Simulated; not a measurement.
XC4: PBE0-D4/def2-TZVP single points on relaxed structures, gas phase. Each cluster is the lowest isomer that a short search found in that spin, judged at the geometry's level, and lower ones may exist. HOMO and LUMO are taken over both spins. Binding counts from free atoms in the multiplicity of their measured ground term, without zero-point energy. Singlets are spin-restricted. The spins of the ions were chosen, not always searched. A dash marks a value that wasn't run or was left out as unsound. The structures are stationary points that may keep the symmetry of their start. Remarks come from the PBE and PBE0 runs and from stability tests at other levels; not every state was tested.

```
species  atoms                          state            geometry  HOMO (eV)  LUMO (eV)  gap (eV)  vertical IE (eV)  binding per atom (eV)          lowest of the spins relaxed  point group (within 0.1 Å)                                                                                                                               remarks
    KC4      5  doublet; oxidised ion triplet  r2SCAN-D4/def2-SVP      -6.30      -3.87      2.43              8.40                   4.70          doublet, of doublet/quartet                           –                                                                                                                                     –
   SiC4      5                        singlet  r2SCAN-D4/def2-SVP      -7.77      -3.99      3.77              9.54                   5.17  singlet, of singlet/triplet/quintet                         C∞v                                       spin-contaminated (⟨S²⟩ up to 0.86) (+1 doublet), spin-contaminated (⟨S²⟩ up to 2.16) (triplet)
   BeC4      5                        singlet   PBE0-D4/def2-TZVP      -7.97      -3.63      4.34             10.13                   4.89  singlet, of singlet/triplet/quintet                         C2v                                                                                      spin-contaminated (⟨S²⟩ up to 0.88) (+1 doublet)
    BC4      5  doublet; oxidised ion triplet  r2SCAN-D4/def2-SVP      -8.17      -4.27      3.90             10.09                   5.15          doublet, of doublet/quartet                         C∞v  spin-contaminated (⟨S²⟩ up to 0.86), spin-contaminated (⟨S²⟩ up to 2.20) (+1 triplet), spin-contaminated (⟨S²⟩ up to 3.88) (quartet)
   ScC4      5  doublet; oxidised ion singlet    PBE0-D4/def2-SVP      -5.05      -2.65      2.40                 –                   5.26          doublet, of doublet/quartet                           –                                                                                            restricted SCF unstable in HF (+1 singlet)
```

The gap (eV) runs from 2.40 (ScC4) to 4.34 (BeC4). The vertical IE (eV) runs from 8.40 (KC4) to 10.13 (BeC4).

Wall times with 5 atoms in the input, where recorded: PBE0-D4/def2-TZVP single point (16 runs), 0.85 to 13 s each on 2 to 4 threads; PBE0-D4/def2-TZVP relaxation, 5.5 s on 4 threads; r2SCAN-D4/def2-SVP relaxation (3 runs), 1.4 s to 2.8 min each on 2 to 4 threads; PBE0-D4/def2-SVP relaxation, 6 s on 4 threads. They ran on various Arm Neoverse and Intel Xeon processors. Launch command of the longest: `dft run in.yaml --threads 2 --pin off --events-out ev --progress --plain --max-ram 4352MiB`. The times give a sense of scale, and aren't a controlled comparison. The hosts were shared, so the times are rough. The program was a development build.
